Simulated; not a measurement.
`C[C](=O)[GaH][SiH3]` + `[OH][SbH2]` → `[SiH3][GaH][O][SbH2]` + acetaldehyde at 600 K and 1 bar (ligand exchange at a Ga–C bond).

Calculated with an electronic-structure code (gas phase, PBE0-D4/def2-TZVP geometries, no zero-point term in ΔE). CCSD(T)/CBS is the MP2 limit (def2-TZVPP, def2-QZVPP) plus CCSD(T) − MP2 in def2-TZVPP, frozen cores. This one scheme is used for every species. Elements past krypton have def2 core potentials. For Ga, Sb outer-core shells are correlated without core-valence functions, which leaves a few kJ/mol of doubt a bond. Scalar relativity is left out up to krypton. One conformer a species, not always the lowest.

```
               species  CCSD(T)/CBS energy (Eh)  H − E (kJ/mol)  S (J/(mol·K))
 `C[C](=O)[GaH][SiH3]`              -2368.47549           276.7          519.0
          `[OH][SbH2]`               -316.98030           103.5          324.2
`[SiH3][GaH][O][SbH2]`              -2531.82516           198.9          512.6
                `CC=O`               -153.66816           180.1          310.9
```

H − E and S are ideal-gas, rigid-rotor, harmonic terms from PBE0-D4/def2-TZVP, for one conformer and one mirror image of each species. 1 Eh = 2625.50 kJ/mol, R = 8.31446 J/(mol·K).

**Question.** By hand: ΔE, ΔH, ΔS and ΔG.

**Answer.** ΔE = (-2531.82516) + (-153.66816) − (-2368.47549) − (-316.98030) = -0.03753 Eh = -98.5 kJ/mol. Δ(H − E) = 198.9 + 180.1 − 276.7 − 103.5 = -1.2, so ΔH = -99.7 kJ/mol. ΔS = 512.6 + 310.9 − 519.0 − 324.2 = -19.7 J/(mol·K). ΔG = -99.7 − 600 × (-19.7)/1000 = -87.9 kJ/mol.

**Question.** By hand: the equilibrium constant, and the temperature at which ΔG would vanish if ΔH and ΔS stayed fixed.

**Answer.** log₁₀ K = −ΔG/(RT ln 10) = 7.7. ΔG = 0 at ΔH/ΔS = 5061 K, far beyond where these terms or the molecules hold.

ΔH outweighs TΔS. A doubt of 5 kJ/mol in ΔE shifts log₁₀ K by 0.4 here. Other conformers and mirror images would add mixing entropy, several J/(mol·K) or more a flexible species. Modes under 60 cm⁻¹, often nearly free rotors, make the harmonic entropy too high. These are equilibria of isolated gas molecules and say nothing of rates. Largest T1 diagnostic: 0.017 (customary marks: 0.02 for closed shells, 0.045 for open ones).

Wall-clock times of runs on species here (5 to 12 atoms): PBE0-D4/def2-TZVPP single point (4 runs), 0.75 to 7.5 s each; MP2/def2-QZVPP single point (3 runs), 4.6 to 36 s each; PBE0-D4/def2-TZVP relaxation (4 runs), 8.5 s to 3.7 min each; PBE0-D4/def2-TZVP vibrational analysis (4 runs), 21 s to 4 min each; CCSD(T)/def2-TZVPP single point (4 runs), 8.5 s to 6.4 min each. They ran on 2 to 4 threads of Arm Neoverse V1 or Arm Neoverse V2. The hosts were shared, so the times are rough. The program was a development build.
